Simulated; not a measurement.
Species: C$_{3}$H$_{2}$O, net charge 0, singlet state. SMILES: C(=C=C)=O
Geometry from a B3LYP-D3(BJ)/def2-TZVP optimisation:
```xyz
6

C     -1.8242    -0.0073    -0.0665
C     -0.5456     0.3188    -0.0300
C      0.6946    -0.0373     0.0266
O      1.8528    -0.1694     0.0731
H     -2.6022     0.7497    -0.1187
H     -2.1688    -1.0398    -0.0467
```
Charge 0, spin multiplicity 1.

Computed values are from the program. Cores are frozen in the correlated levels unless marked. Open shells are spin-unrestricted. Spin-orbit coupling is left out. No relativistic terms. CBS(X,Y): correlation extrapolated as X^-3; Hartree-Fock from the larger set. The bracket is a focal-point correction in the basis named.

The Hartree-Fock reference is unstable (checked in the largest basis), which strains HF and MP2. 

**Question.** What is the atomisation energy De at RI-MP2/CBS(aug-cc-pVTZ,aug-cc-pVQZ)+[CCSD(T)-MP2]/aug-cc-pVTZ?

**Answer.** 661.2 kcal/mol.

**Question.** What is the T1 diagnostic at CCSD/aug-cc-pVTZ?

**Answer.** 0.018.

**Question.** What is the dipole moment at CCSD(T)/aug-cc-pVDZ?

**Answer.** 2.34 D.

**Question.** What is the total energy at RI-MP2/CBS(aug-cc-pVTZ,aug-cc-pVQZ)+[CCSD(T)-MP2]/aug-cc-pVTZ?

**Answer.** -190.4340 Eh.
